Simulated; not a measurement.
All-electron atom: the sulfur ion S2.5+ in [Ne] 3s2 3p(up 1.5, down 0) (fractional occupations, a model configuration). Method: scalar-relativistic Kohn-Sham, LDA (Slater exchange, Perdew-Wang correlation), spin-polarised, spherical densities, point nucleus; computed with a radial shooting solver on a logarithmic mesh with Libxc functionals.

Local quantities along the radius. ELF = 1/(1 + alpha^2) is the electron localisation function; alpha = (tau - tau_W)/tau_unif compares the Pauli kinetic energy density with that of the uniform gas (summed over spins); 4 pi r^2 rho is in e/bohr; -r V(r) is the screened charge that the Kohn-Sham potential of spin up presents (atomic units); r v_xc is r times the local exchange-correlation potential of spin up (hartree bohr). tau is taken from the large components.

| r (bohr) | ELF | alpha | 4 pi r^2 rho | -r V(r) | r v_xc |
|---|---|---|---|---|---|
| 0.003129 | 1.000 | 0.01017 | 0.3092 | 15.86 | -0.04238 |
| 0.003528 | 1.000 | 0.01027 | 0.3875 | 15.84 | -0.04755 |
| 0.003977 | 1.000 | 0.01040 | 0.4848 | 15.82 | -0.05333 |
| 0.004485 | 1.000 | 0.01057 | 0.6054 | 15.80 | -0.05978 |
| 0.005056 | 1.000 | 0.01079 | 0.7544 | 15.77 | -0.06696 |
| 0.005701 | 1.000 | 0.01104 | 0.9379 | 15.74 | -0.07494 |
| 0.006428 | 1.000 | 0.01136 | 1.163 | 15.71 | -0.08380 |
| 0.00719 | 1.000 | 0.01170 | 1.418 | 15.68 | -0.09294 |
| 0.008106 | 1.000 | 0.01214 | 1.748 | 15.63 | -0.1037 |
| 0.00914 | 1.000 | 0.01268 | 2.146 | 15.59 | -0.1156 |
| 0.01031 | 1.000 | 0.01331 | 2.624 | 15.54 | -0.1287 |
| 0.01162 | 1.000 | 0.01407 | 3.194 | 15.47 | -0.1430 |
| 0.0131 | 1.000 | 0.01499 | 3.866 | 15.41 | -0.1587 |
| 0.01477 | 1.000 | 0.01612 | 4.652 | 15.33 | -0.1757 |
| 0.01665 | 1.000 | 0.01749 | 5.561 | 15.25 | -0.1941 |
| 0.01878 | 1.000 | 0.01919 | 6.596 | 15.15 | -0.2139 |
| 0.02117 | 1.000 | 0.02131 | 7.758 | 15.04 | -0.2351 |
| 0.02387 | 0.999 | 0.02400 | 9.037 | 14.93 | -0.2575 |
| 0.02691 | 0.999 | 0.02745 | 10.41 | 14.79 | -0.2811 |
| 0.0301 | 0.999 | 0.03161 | 11.76 | 14.65 | -0.3040 |
| 0.03394 | 0.999 | 0.03747 | 13.22 | 14.49 | -0.3292 |
| 0.03827 | 0.998 | 0.04539 | 14.64 | 14.31 | -0.3547 |
| 0.04315 | 0.997 | 0.05634 | 15.95 | 14.11 | -0.3800 |
| 0.04865 | 0.995 | 0.07182 | 17.05 | 13.90 | -0.4048 |
| 0.05485 | 0.991 | 0.09428 | 17.86 | 13.66 | -0.4283 |
| 0.06185 | 0.984 | 0.1277 | 18.29 | 13.41 | -0.4498 |
| 0.06973 | 0.969 | 0.1787 | 18.29 | 13.13 | -0.4688 |
| 0.07862 | 0.937 | 0.2582 | 17.84 | 12.84 | -0.4846 |
| 0.08864 | 0.872 | 0.3834 | 16.98 | 12.52 | -0.4971 |
| 0.09995 | 0.749 | 0.5786 | 15.82 | 12.18 | -0.5065 |
| 0.1127 | 0.570 | 0.8686 | 14.52 | 11.81 | -0.5137 |
| 0.1271 | 0.390 | 1.250 | 13.31 | 11.43 | -0.5209 |
| 0.1421 | 0.277 | 1.616 | 12.46 | 11.05 | -0.5305 |
| 0.1602 | 0.226 | 1.848 | 12.03 | 10.62 | -0.5474 |
| 0.1807 | 0.241 | 1.774 | 12.23 | 10.18 | -0.5743 |
| 0.2037 | 0.321 | 1.454 | 13.03 | 9.726 | -0.6117 |
| 0.2297 | 0.461 | 1.082 | 14.29 | 9.256 | -0.6573 |
| 0.259 | 0.617 | 0.7878 | 15.70 | 8.774 | -0.7068 |
| 0.292 | 0.739 | 0.5944 | 16.91 | 8.285 | -0.7549 |
| 0.3292 | 0.813 | 0.4792 | 17.55 | 7.796 | -0.7965 |
| 0.3712 | 0.852 | 0.4173 | 17.33 | 7.317 | -0.8270 |
| 0.4185 | 0.865 | 0.3946 | 16.15 | 6.857 | -0.8431 |
| 0.4718 | 0.857 | 0.4092 | 14.13 | 6.421 | -0.8421 |
| 0.532 | 0.815 | 0.4767 | 11.55 | 6.014 | -0.8236 |
| 0.5998 | 0.705 | 0.6467 | 8.820 | 5.636 | -0.7892 |
| 0.6709 | 0.498 | 1.003 | 6.511 | 5.306 | -0.7479 |
| 0.7564 | 0.243 | 1.764 | 4.587 | 4.981 | -0.7045 |
| 0.8529 | 0.117 | 2.746 | 3.369 | 4.690 | -0.6782 |
| 0.9616 | 0.108 | 2.876 | 2.799 | 4.441 | -0.6826 |
| 1.084 | 0.216 | 1.907 | 2.672 | 4.231 | -0.7159 |
| 1.222 | 0.501 | 0.9982 | 2.721 | 4.045 | -0.7611 |
| 1.378 | 0.766 | 0.5521 | 2.713 | 3.875 | -0.8001 |
| 1.554 | 0.869 | 0.3887 | 2.516 | 3.716 | -0.8205 |
| 1.752 | 0.888 | 0.3548 | 2.119 | 3.569 | -0.8158 |
| 1.976 | 0.867 | 0.3908 | 1.600 | 3.433 | -0.7841 |
| 2.228 | 0.807 | 0.4897 | 1.075 | 3.307 | -0.7268 |
| 2.511 | 0.684 | 0.6795 | 0.6358 | 3.186 | -0.6480 |
| 2.809 | 0.498 | 1.005 | 0.3445 | 3.078 | -0.5607 |
| 3.167 | 0.262 | 1.678 | 0.1549 | 2.966 | -0.4596 |
| 3.571 | 0.094 | 3.102 | 0.05930 | 2.861 | -0.3587 |
| 4.026 | 0.024 | 6.394 | 0.01905 | 2.766 | -0.2651 |
| 4.54 | 0.005 | 14.84 | 0.005049 | 2.684 | -0.1844 |
| 5.119 | 0.001 | 39.23 | 0.001083 | 2.620 | -0.1198 |
| 5.771 | 0.000 | 119.9 | 0.0001836 | 2.572 | -0.07203 |

On this mesh the ELF has minima near r = 0.16, 0.96 bohr, which separate the shells, and maxima near 0.42 (0.87), 1.8 (0.89).

Self-consistent cycle (total energy in hartree, residual of the potential): 1: -394.689224, 4e+00; 2: -395.547601, 3e+00; 3: -396.027196, 1e-01; 4: -396.028378, 8e-02; 5: -396.028745, 3e-02; 6: -396.028813, 9e-05; 7: -396.028813, 7e-05; 8: -396.028813, 7e-06; 9: -396.028813, 4e-06; 10: -396.028813, 1e-07; 11: -396.028813, 3e-08; 12: -396.028813, 3e-09.

Cost: the calculation behind this took 0.09 s of wall time on one thread of Arm Neoverse V2. The host was shared, so the time is rough.
